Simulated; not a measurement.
cis-MoCpMe(P(NMe2)3)(CO)2 (C₁₄H₂₆MoN₃O₂P), relaxed as a singlet with RKS r2SCAN-D4/def2-SVP, starting from the GFN2-xTB geometry. Force threshold 0.03 eV/Å.

In the def2 sets Mo takes a core potential; there is no spin–orbit coupling. Single mean-field runs in def2-SVP are fitted with def2-universal-jkfit. Another isomer (singlet) lies 0.15 eV lower at PBE0-D4/def2-TZVP; other spin states weren't run for this one.

Start:

```xyz
47

C    -0.1372    2.9157   -0.5935
C    -1.2594    3.1610   -1.4182
C    -0.9305    2.7588   -2.7325
C     0.4033    2.2981   -2.7252
C     0.8937    2.3849   -1.4099
C    -2.4334    0.9378    0.3515
C    -1.6508   -2.5218    0.2328
C    -0.3567   -2.4556    2.2395
C     2.1946   -0.9733   -1.6118
C     2.3949   -2.1050    0.4928
C    -0.1174    0.6471    2.7410
C     1.9892    0.9794    1.6625
C    -0.6672   -0.7462   -2.3055
C    -2.5154    0.0709   -1.9670
Mo   -0.9058    0.8947   -1.3278
N    -0.6787   -1.7730    1.0005
N     1.6281   -1.1627   -0.2988
N     0.8031    0.1538    1.7381
O    -0.5871   -1.7222   -2.9252
O    -3.4801   -0.4173   -2.3706
P     0.1854   -0.5123    0.2958
H    -0.0090    3.2983    0.4123
H    -2.1512    3.7049   -1.1315
H    -1.5327    2.9296   -3.6156
H     0.9764    2.0197   -3.6011
H     1.9270    2.2498   -1.1150
H    -2.1045    1.6845    1.0708
H    -2.6129    0.0179    0.8996
H    -3.4017    1.2735   -0.0196
H    -1.9794   -1.9390   -0.6259
H    -1.2373   -3.4725   -0.1231
H    -2.5222   -2.7419    0.8578
H    -1.2617   -2.5518    2.8493
H     0.0252   -3.4645    2.0469
H     0.3823   -1.8997    2.8079
H     3.2361   -0.6387   -1.5277
H     1.6288   -0.2236   -2.1603
H     2.1837   -1.9062   -2.1853
H     2.0672   -2.0762    1.5264
H     3.4583   -1.8450    0.4626
H     2.2866   -3.1246    0.1072
H     0.3248    0.5124    3.7336
H    -0.3308    1.7147    2.6144
H    -1.0513    0.0957    2.6890
H     1.7521    2.0458    1.5674
H     2.5756    0.8481    2.5773
H     2.5980    0.6759    0.8140
```

```
step  energy (eV)  largest force component (eV/Å)  SCF passes
   1  -34619.7420                           1.153          23
   2  -34620.1240                           0.659          29
   3  -34620.1755                           0.493          23
   4  -34620.2275                           0.389          22
   5  -34620.2399                           0.264          23
   6  -34620.2515                           0.155          23
   7  -34620.2528                           0.155          23
   8  -34620.2557                           0.085          23
   9  -34620.2584                           0.070          23
  10  -34620.2620                           0.109          22
  11  -34620.2653                           0.157          22
  13  -34620.2736                           0.218          23
  15  -34620.2851                           0.130          23
  17  -34620.2994                           0.146          22
  19  -34620.3112                           0.158          22
  21  -34620.3324                           0.208          22
  23  -34620.3518                           0.234          22
  25  -34620.3668                           0.147          23
  27  -34620.3709                           0.048          23
  29  -34620.3726                           0.062          23
  31  -34620.3735                           0.037          24
  32  -34620.3736                           0.028          24
```

Force components are those of the run's own axes.

End:

```csv
atom,x (Å),y (Å),z (Å)
C1,-0.1944,3.2036,-1.0955
C2,-1.1791,3.1252,-2.1262
C3,-0.6505,2.3087,-3.1769
C4,0.6516,1.8762,-2.7755
C5,0.9310,2.4331,-1.4922
C6,-1.9660,1.4144,0.6580
C7,-1.9741,-2.3134,0.2887
C8,-0.0032,-2.9507,1.5592
C9,2.0782,-1.2834,-1.5580
C10,2.7875,-1.4442,0.7278
C11,-0.2396,-0.0437,3.0276
C12,1.4801,1.2537,1.9204
C13,-0.9817,-0.7492,-2.3067
C14,-2.8540,0.5874,-1.5631
Mo15,-0.9613,0.9451,-1.3453
N16,-0.6654,-1.9244,0.7758
N17,1.7708,-0.9422,-0.1812
N18,0.5978,0.1083,1.8548
O19,-1.0288,-1.7544,-2.9016
O20,-3.9979,0.4215,-1.7069
P21,0.1682,-0.5168,0.3006
H22,-0.2988,3.7468,-0.1564
H23,-2.1475,3.6262,-2.1252
H24,-1.1388,2.0856,-4.1252
H25,1.3319,1.2635,-3.3674
H26,1.8527,2.3007,-0.9265
H27,-1.2236,1.8599,1.3364
H28,-2.4319,0.5630,1.1772
H29,-2.7562,2.1622,0.4810
H30,-2.4398,-1.4796,-0.2493
H31,-1.9181,-3.1813,-0.3970
H32,-2.6282,-2.5883,1.1386
H33,-0.6952,-3.3491,2.3239
H34,0.3303,-3.8020,0.9328
H35,0.8690,-2.5432,2.0861
H36,3.1044,-0.9515,-1.8018
H37,1.3866,-0.7865,-2.2466
H38,2.0246,-2.3758,-1.7451
H39,2.5407,-1.1900,1.7659
H40,3.7653,-0.9888,0.4822
H41,2.9080,-2.5438,0.6514
H42,0.3708,-0.3578,3.8971
H43,-0.7533,0.8989,3.2969
H44,-1.0085,-0.8067,2.8511
H45,0.9298,2.2188,1.9131
H46,2.0772,1.2179,2.8504
H47,2.1793,1.2460,1.0728
```

By distances, no bond broke or formed. The bond that changes most is C1–Mo15, from 2.28 to 2.40 Å (atoms count from 1).

No frequencies were taken in this run, so the end may be a saddle point.

Hardware: 4 threads of AMD EPYC 7R13 on a shared host and a share (37 GiB) of an NVIDIA H100 80GB HBM3. Wall time 1.9 min, peak host memory 0.97 GiB.
